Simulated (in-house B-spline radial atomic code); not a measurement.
Configurations of Th⁺, with energies counted from [Rn] 6d1 7s2. All numbers are computed (Dirac-Hartree-Fock, average of configuration; Fermi nucleus of rms radius 5.7848 fm) with a radial B-spline atomic code at the basis-set limit, not measured. Energies include first-order Breit, QED and recoil terms.

Occupations are held fixed; configurations that lie above the ionisation limit could autoionise.

| configuration | E - E(ref) (eV) | highest orbital | its <r> (bohr) |
| --- | --- | --- | --- |
| [Rn] 7s2 7d1 | 7.7609 | 7d5/2 | 7.998 |
| [Rn] 6d1 7s1 10g1 | 10.778 | 10g7/2 | 69.79 |
| [Xe] 4f14 5d10 6s2 6p5 6d1 7s2 7f1 | 33.644 | 7f7/2 | 15.51 |
| [Xe] 4f14 5d10 6s2 6p5 6d1 7s2 11f1 | 35.17 | 11f7/2 | 57.38 |
| [Xe] 4f14 5d10 6s2 6p5 6d1 7s2 10g1 | 35.301 | 10g7/2 | 69.7 |
| [Xe] 4f14 5d10 6s2 6p5 6d1 7s2 11g1 | 35.396 | 11g7/2 | 85.42 |

Task: Order these further configurations by energy, lowest first.
A. [Rn] 6d1 7s1 9p1
B. [Rn] 7s2 10d1
C. [Rn] 6d1 7s1 7g1
D. [Rn] 6d1 6f1 7s1
E. [Rn] 7s2 11f1

Result: D (7.969 eV), A (8.8875 eV), C (10.21 eV), B (10.975 eV), E (11.57 eV).

Task: How far above the reference does [Rn] 7s2 10g1 lie?

Result: 11.696 eV; its least bound orbital is 10g7/2 with <r> = 69.71 bohr.

Task: How far above the reference does [Rn] 7s2 11d1 lie?

Result: 11.29 eV; its least bound orbital is 11d5/2 with <r> = 41.67 bohr.

Time and hardware: 14 timed runs behind this took 1.8 to 11 s of wall time each (median 6.5 s), on one thread (processor not recorded).
